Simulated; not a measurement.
`B[CH2][Zn][AlH][SiH3]` at its PBE0-D4/def2-TZVP geometry, where that method's forces vanish. Total charge 0; spin multiplicity 1.

| atom | x (Å) | y (Å) | z (Å) |
| --- | --- | --- | --- |
| B1 | 3.071 | -0.760 | 0.529 |
| C2 | 2.062 | -1.859 | 0.438 |
| Zn3 | 0.493 | -0.577 | 0.586 |
| Al4 | -1.592 | 0.799 | 0.716 |
| Si5 | -2.896 | 1.503 | -1.253 |
| H6 | 3.429 | -0.169 | -0.456 |
| H7 | 3.466 | -0.371 | 1.597 |
| H8 | 1.881 | -2.518 | 1.291 |
| H9 | 1.851 | -2.341 | -0.520 |
| H10 | -2.170 | 1.282 | 2.123 |
| H11 | -2.338 | 1.004 | -2.543 |
| H12 | -4.303 | 1.014 | -1.162 |
| H13 | -2.955 | 2.992 | -1.345 |

**Question.** For each bond, give half the difference of the two atoms' forces along it (eV/Å; positive pushes the atoms apart) under PBE-D4, r2SCAN-D4, B3LYP-D4, ωB97M-V in def2-TZVPP. (Estimate.)

**Answer.** The calculation gave: 
```csv
bond,length (Å),PBE-D4,r2SCAN-D4,B3LYP-D4,ωB97M-V
B1–C2,1.494,0.06,0.06,0.10,0.08
B1–H6,1.203,0.02,-0.04,-0.10,-0.09
B1–H7,1.203,0.03,-0.04,-0.10,-0.09
C2–Zn3,2.032,0.04,-0.06,0.18,0.07
C2–H8,1.093,0.11,0.00,-0.06,-0.06
C2–H9,1.093,0.11,0.00,-0.07,-0.06
Zn3–Al4,2.502,-0.08,-0.03,-0.10,-0.09
Al4–Si5,2.464,-0.06,0.03,0.08,0.07
Al4–H10,1.596,0.10,-0.01,-0.10,-0.10
Si5–H11,1.491,0.08,-0.03,-0.06,-0.09
Si5–H12,1.493,0.11,-0.01,-0.06,-0.10
Si5–H13,1.493,0.10,-0.01,-0.06,-0.10
```

B3LYP here is the variant with VWN-RPA as its local correlation; programs differ in this.

Computed with an electronic-structure code.

Wall-clock times of runs on this molecule (13 atoms): PBE0-D4/def2-TZVPP single point, 2.4 s; PBE-D4/def2-TZVPP single point, 3.2 s; r2SCAN-D4/def2-TZVPP single point, 3.4 s; B97M-V/def2-TZVPP single point, 3.8 s; PBE0-D4/def2-TZVP relaxation, 34 s; PBE0-D4/def2-TZVP vibrational analysis, 73 s. They ran on one NVIDIA H100 GPU, with 2 threads of AMD EPYC 7R13. The hosts and some GPUs were shared, so the times are rough. The program was a development build.
